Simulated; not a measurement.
H2NS, SMILES `[NH+]S` (charge 1, multiplicity 1).

Z-matrix (Å, degrees):
```
N
H 1 1.0291
S 1 1.5085 2 119.38
H 3 1.3803 1 106.74 2 0.00
```
Charge +1, spin multiplicity 1.

Frozen-core energies in cc-pVDZ from the program at a geometry from PBE0-D3(BJ)/def2-TZVP; the HF reference has <S^2> = 0.00 and the T1 diagnostic is 0.021.

```json
[
 {"level": "HF", "energy (Ha)": "-452.76874"},
 {"level": "MP2", "energy (Ha)": "-453.06379"},
 {"level": "CCSD", "energy (Ha)": "-453.08988"}
]
```

Question: Estimate the energies of CCSD(T), CCSDT, CCSDT(Q) and CCSDTQ, and give each level's difference from CCSDTQ.

Answer: 
```csv
level,energy (Ha),difference from CCSDTQ (mHa)
MP2,-453.06379,40.43
CCSD,-453.08988,14.34
CCSD(T),-453.10242,1.80
CCSDT,-453.10298,1.24
CCSDT(Q),-453.10434,-0.12
CCSDTQ,-453.10422,0.00
```
